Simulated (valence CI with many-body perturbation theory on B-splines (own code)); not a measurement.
Values are calculated unless marked as measured or tabulated.
Ladder of approximations for Ds CVI

Method: configuration interaction combined with many-body perturbation theory (CI+MBPT): three valence electrons over a frozen Dirac-Fock core [He], radial functions for each j: 11 s, 11 p, 9 d, 7 f, 5 g, 2 h, 1 i, with the one-electron correlation potential Σ1, the two-electron term Σ2, the three-electron term Σ3, Breit, model QED; selected CI, second order for the rest (own B-spline code, finite nucleus).

No measured spectrum was set against this ion. As an estimate, large intervals hold to a few tenths of a per cent, small ones and those within an open d or f shell to about a per cent.

Each rung adds one term. CI alone is the Dirac-Coulomb CI over the frozen core; QED comes last and gives the full result, which names the levels. Energies are above (2s^2 2p1/2) J=1/2 on the same rung, in eV.

Levels are named by their leading jj configuration (3d3/2^4 stands for four electrons in 3d with j = 3/2), which in mixed levels can hold well under half, so a name can repeat and another be missing. Letters in brackets count levels of one name in rising energy.

```tsv
Level	CI alone
(2s 2p1/2^2) J=1/2	491
(2s^2 2p3/2) J=3/2	10463
(2s 2p1/2 2p3/2) J=3/2 [a]	10789
(2s 2p1/2 2p3/2) J=5/2	10869
(2s 2p1/2 2p3/2) J=3/2 [b]	10990
(2s 2p1/2 2p3/2) J=1/2	10978
(2p1/2^2 2p3/2) J=3/2	11476
(2s 2p3/2^2) J=5/2	21307
(2s 2p3/2^2) J=1/2	21467
(2s 2p3/2^2) J=3/2	21490
(2p1/2 2p3/2^2) J=3/2	21852
(2p1/2 2p3/2^2) J=5/2	21899
(2p1/2 2p3/2^2) J=1/2	21967
(2s^2 3s) J=1/2	29517
(2s^2 3p1/2) J=1/2	29670
(2s 2p1/2 3s) J=1/2 [a]	29824
```

(1) What do these energies become with core correlation, Breit and QED?

(2) How does the ionisation energy move along the ladder, and which term matters most?

Answers

(1) (2s 2p1/2^2) J=1/2 512 (+20.9); (2s^2 2p3/2) J=3/2 10341 (-122.4); (2s 2p1/2 2p3/2) J=3/2 [a] 10672 (-116.8); (2s 2p1/2 2p3/2) J=5/2 10708 (-161.6); (2s 2p1/2 2p3/2) J=3/2 [b] 10855 (-134.4); (2s 2p1/2 2p3/2) J=1/2 10861 (-116.9); (2p1/2^2 2p3/2) J=3/2 11370 (-105.5); (2s 2p3/2^2) J=5/2 21045 (-262.6); (2s 2p3/2^2) J=1/2 21245 (-221.8); (2s 2p3/2^2) J=3/2 21248 (-242.3); (2p1/2 2p3/2^2) J=3/2 21610 (-241.4); (2p1/2 2p3/2^2) J=5/2 21622 (-276.8); (2p1/2 2p3/2^2) J=1/2 21737 (-229.9); (2s^2 3s) J=1/2 29389 (-127.8); (2s^2 3p1/2) J=1/2 29541 (-129.1); (2s 2p1/2 3s) J=1/2 [a] 29701 (-123.1).

(2) CI alone 50818, + Σ1 50819, + Σ2 50819, + Σ3 50819, + Breit 50665, + QED 50641 eV. The largest step is Breit, -154 eV. NIST lists 50700 ± 600 eV (theoretical).

Timing: the calculation behind this took 1.7 min on one thread of Intel Xeon Platinum 8488C (Sapphire Rapids). The host was shared with other jobs.
